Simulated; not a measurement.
Nudged elastic band run: ClFGeH$_{2}$

Input:

```yaml
crystal:
  periodic: [false, false, false]
  atoms:
    - { symbol: Ge, position_ang: [0.185751, 0.018729, 0.225304] }
    - { symbol: H, position_ang: [0.205374, -0.071581, 1.766958] }
    - { symbol: F, position_ang: [1.853569, -0.013079, -0.312634] }
    - { symbol: H, position_ang: [-0.468827, 1.268441, -0.403427] }
    - { symbol: Cl, position_ang: [-0.775467, -1.749211, -0.568201] }
basis:
  gaussian: { orbitals: def2-SVP }
hamiltonian:
  xc: pbe
neb:
  order_check: false
  images: 9
  f_tol: 0.05
  max_iterations: 60
  final_atoms:
    - { symbol: Ge, position_ang: [-0.65249848, 0.64558794, 0.62933939] }
    - { symbol: H, position_ang: [1.15484124, -0.84222736, 0.34651976] }
    - { symbol: F, position_ang: [1.52351034, -0.00102997, 0.68774399] }
    - { symbol: H, position_ang: [-0.3614334, 1.21491625, -0.85942226] }
    - { symbol: Cl, position_ang: [-0.66401971, -1.56394786, -0.09618088] }
  initial_path:
    images:
      - { positions_ang: [[0.185751, 0.018729, 0.225304], [0.205374, -0.071581, 1.766958], [1.853569, -0.013079, -0.312634], [-0.468827, 1.268441, -0.403427], [-0.775467, -1.749211, -0.568201]] }
      - { positions_ang: [[0.14852531, 0.0149668, 0.18033749], [0.35795506, -0.05708077, 1.70514299], [1.84533829, -0.01045328, -0.15034077], [-0.52138759, 1.26763671, -0.42567878], [-0.83003108, -1.76177046, -0.60146093]] }
      - { positions_ang: [[0.11129963, 0.01120459, 0.13537098], [0.51053611, -0.04258054, 1.64332798], [1.83710759, -0.00782755, 0.01195246], [-0.57394818, 1.26683241, -0.44793055], [-0.88459515, -1.77432992, -0.63472087]] }
      - { positions_ang: [[0.07407394, 0.00744239, 0.09040446], [0.66311717, -0.0280803, 1.58151298], [1.82887688, -0.00520183, 0.17424569], [-0.62650877, 1.26602812, -0.47018233], [-0.93915923, -1.78688938, -0.6679808]] }
      - { positions_ang: [[0.03684826, 0.00368019, 0.04543795], [0.81569822, -0.01358007, 1.51969797], [1.82064618, -0.0025761, 0.33653892], [-0.67906936, 1.26522383, -0.49243411], [-0.9937233, -1.79944884, -0.70124073]] }
      - { positions_ang: [[-0.00037743, -8.202e-05, 0.00047144], [0.96827928, 0.00092016, 1.45788296], [1.81241547, 4.962e-05, 0.49883215], [-0.73162995, 1.26441953, -0.51468589], [-1.04828738, -1.8120083, -0.73450066]] }
      - { positions_ang: [[-0.13080164, 0.12905197, 0.12624503], [1.00559167, -0.16770934, 1.23561032], [1.75463445, -0.00016629, 0.53661452], [-0.65759064, 1.25451887, -0.58363316], [-0.97143384, -1.76239621, -0.60683671]] }
      - { positions_ang: [[-0.26122585, 0.25818596, 0.25201862], [1.04290407, -0.33633885, 1.01333768], [1.69685342, -0.00038221, 0.57439689], [-0.58355133, 1.24461822, -0.65258044], [-0.89458031, -1.71278412, -0.47917275]] }
      - { positions_ang: [[-0.39165006, 0.38731996, 0.37779221], [1.08021646, -0.50496835, 0.79106504], [1.63907239, -0.00059813, 0.61217926], [-0.50951202, 1.23471756, -0.72152771], [-0.81772678, -1.66317203, -0.3515088]] }
      - { positions_ang: [[-0.52207427, 0.51645395, 0.5035658], [1.11752885, -0.67359786, 0.5687924], [1.58129137, -0.00081405, 0.64996162], [-0.43547271, 1.2248169, -0.79047498], [-0.74087324, -1.61355995, -0.22384484]] }
      - { positions_ang: [[-0.65249848, 0.64558794, 0.62933939], [1.15484124, -0.84222736, 0.34651976], [1.52351034, -0.00102997, 0.68774399], [-0.3614334, 1.21491625, -0.85942226], [-0.66401971, -1.56394786, -0.09618088]] }
```

Launched with:

```bash
$ dft run input.yaml --threads 1 --pin off --max-ram 2048MiB --backend cpu --events-out ev --progress --plain --runs-dir out
```

Output, in part (warnings, iteration lines, the closing report on the highest movable image, with atoms numbered from 0):

```
NEB end point (image 0): max|allowed force component| = 6.396e-3 eV/Å (the criterion of neb.relax_end_points is 1.000e-2)
NEB end point (image 10): max|allowed force component| = 2.427e-2 eV/Å (the criterion of neb.relax_end_points is 1.000e-2)
NEB iter   1: max|band force component| = 1.462e1 eV/Å  barrier→ = 4.1867 eV  barrier← = 2.9986 eV  Δτ_max = 0.1963 Å  (270 SCF iters)
NEB iter   2: max|band force component| = 2.108e0 eV/Å  barrier→ = 2.3831 eV  barrier← = 1.1950 eV  Δτ_max = 0.1812 Å  (269 SCF iters)
NEB iter   3: max|band force component| = 1.119e0 eV/Å  barrier→ = 2.1492 eV  barrier← = 0.9611 eV  Δτ_max = 0.1901 Å  (253 SCF iters)
NEB iter   4: max|band force component| = 9.221e-1 eV/Å  barrier→ = 2.2865 eV  barrier← = 1.0983 eV  Δτ_max = 0.1983 Å  (258 SCF iters)
NEB iter   5: max|band force component| = 4.447e0 eV/Å  barrier→ = 2.3705 eV  barrier← = 1.1823 eV  Δτ_max = 0.0973 Å  (255 SCF iters)
NEB iter   6: max|band force component| = 3.341e0 eV/Å  barrier→ = 2.2420 eV  barrier← = 1.0539 eV  Δτ_max = 0.0816 Å  (242 SCF iters)
NEB iter   7: max|band force component| = 1.370e0 eV/Å  barrier→ = 2.0848 eV  barrier← = 0.8967 eV  Δτ_max = 0.1001 Å  (228 SCF iters)
NEB iter   8: max|band force component| = 7.504e-1 eV/Å  barrier→ = 2.0541 eV  barrier← = 0.8660 eV  Δτ_max = 0.0942 Å  (227 SCF iters)
NEB iter   9: max|band force component| = 8.399e-1 eV/Å  barrier→ = 2.0817 eV  barrier← = 0.8935 eV  CI = image 3  Δτ_max = 0.1017 Å  (223 SCF iters)
NEB iter  10: max|band force component| = 1.288e0 eV/Å  barrier→ = 2.1833 eV  barrier← = 0.9952 eV  CI = image 3  Δτ_max = 0.0441 Å  (240 SCF iters)
NEB iter  11: max|band force component| = 1.289e-1 eV/Å  barrier→ = 2.1781 eV  barrier← = 0.9900 eV  CI = image 3  Δτ_max = 0.0269 Å  (226 SCF iters)
NEB iter  12: max|band force component| = 4.190e-2 eV/Å  barrier→ = 2.1776 eV  barrier← = 0.9895 eV  CI = image 3  Δτ_max = 0.0000 Å  (443 SCF iters)
Total energy: -71760.41486259 eV, -2637.1466052439 hartree
Atom 0 at    -0.263242     0.043251     0.343344 Å, force     0.006463     0.004850     0.022932 eV/Å
Atom 1 at     0.974258    -0.067833     1.413192 Å, force    -0.005863    -0.001544    -0.005755 eV/Å
Atom 2 at     1.769746    -0.006018     0.361076 Å, force    -0.000055    -0.001377    -0.002545 eV/Å
Atom 3 at    -0.575540     1.213648    -0.654993 Å, force    -0.001880    -0.001331    -0.008969 eV/Å
Atom 4 at    -0.904822    -1.729750    -0.754618 Å, force     0.001334    -0.000598    -0.005663 eV/Å
Dipole moment:    -0.206766     0.266208     0.214534 e Å
```

It converged. A vibrational analysis at the climbing image gives one clearly imaginary mode, 1094i cm⁻¹: a first-order saddle point. The orbitals stay closed-shell, which can raise the energy where a bond breaks towards radicals; this wasn't checked here.

Final band (atoms are numbered from 1 in the order of the input):

| image | path coordinate (Å) | energy (kcal/mol) | Ge1–H2 (Å) | Ge1–F3 (Å) | H2–F3 (Å) |
| --- | --- | --- | --- | --- | --- |
| 0 | 0.00 | 0.0 | 1.54 | 1.75 | 2.65 |
| 1 | 0.43 | 7.1 | 1.53 | 1.76 | 2.25 |
| 2 | 0.85 | 31.5 | 1.54 | 1.84 | 1.77 |
| 3 | 1.28 | 50.2 | 1.64 | 2.03 | 1.32 |
| 4 | 1.66 | 38.5 | 1.95 | 2.27 | 1.00 |
| 5 | 2.04 | 34.2 | 2.41 | 2.40 | 0.94 |
| 6 | 2.42 | 33.4 | 2.73 | 2.40 | 0.94 |
| 7 | 2.80 | 33.0 | 2.77 | 2.40 | 0.94 |
| 8 | 3.18 | 31.6 | 2.71 | 2.40 | 0.94 |
| 9 | 3.57 | 29.2 | 2.56 | 2.36 | 0.95 |
| 10 | 3.95 | 27.4 | 2.36 | 2.27 | 0.98 |

Time of the run: 3.1 min on 1 thread of Arm Neoverse V1 (shared host), peak memory 0.13 GiB.
